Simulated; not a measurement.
Two structures of CH5ClO2Si, closed shell, reached by relaxing down either side of one saddle point (PBE0-D4/def2-TZVP). Energies are electronic, without zero-point energy. Basis: def2-TZVPP and def2-QZVPP; cores frozen in the correlated methods. Extrapolation: Hartree–Fock as exp(−7.88 √X), correlation as X^−2.97. First:

Si1  (0.056, 1.066, 0.350)
O2  (1.513, 0.740, 1.003)
O3  (-0.403, -0.007, -0.782)
C4  (-0.619, -1.378, -0.518)
H5  (0.316, -1.883, -0.257)
H6  (-0.884, 1.102, 1.483)
Cl7  (0.086, 2.864, -0.618)
H8  (2.295, 0.852, 0.459)
H9  (-1.335, -1.522, 0.299)
H10  (-1.026, -1.834, -1.420)
(Å)

Second:

```xyz
10
angstrom
Si -0.5537 0.6353 0.0857
O 1.6141 0.0846 1.0672
O -1.9364 0.1740 -0.7009
C -0.9742 -0.9544 -0.6383
H 1.8537 -0.7616 0.6772
H -0.7782 1.1000 1.4583
Cl 0.4907 2.0435 -0.9923
H 2.2442 0.7254 0.7211
H -1.3469 -1.7960 -0.0553
H -0.6133 -1.2508 -1.6228
```

Q: Which bonds change from the first to the second?

A: CH₅ClO₂Si ([CH3][O][SiH]([OH])[Cl]) → CH₃ClOSi ([Cl][SiH]1[CH2][O]1) + H₂O; bonds formed: Si1–C4, O2–H5; bonds broken: Si1–O2, C4–H5.

Q: Give the saddle point's structure and its height above each. (An estimate is asked for; the value comes from the calculation.)

A: By the calculation: 3.526 eV above the first and 0.606 eV above the second (CCSD(T) at an estimated basis limit (MP2 extrapolated from triple and quadruple zeta, plus CCSD(T) − MP2 in triple zeta)).
```xyz
10
angstrom
Si -0.3080 0.7559 0.2318
O 1.3969 0.1397 0.6158
O -1.0920 0.1851 -1.0700
C -0.6887 -1.0710 -0.3588
H 0.9312 -0.7587 0.3305
H -0.9770 0.9387 1.5254
Cl 0.3574 2.6618 -0.2937
H 2.1156 0.4552 0.0496
H -1.5622 -1.5862 0.0414
H -0.1732 -1.7204 -1.0721
```

The T1 diagnostic stays at or below 0.013.

Labels in which every atom is bracketed show which atoms are joined, not bond orders.

For scale, one of the runs: CCSD(T)/def2-TZVPP, 247 basis functions, launched by `dft run in.yaml --threads 4 --pin off --events-out ev --progress --plain --max-ram 9574MiB`. Time: 2.6 min of wall clock on 4 CPU threads of an Arm Neoverse V1; the host was shared. Peak host memory: 5.1 GiB.
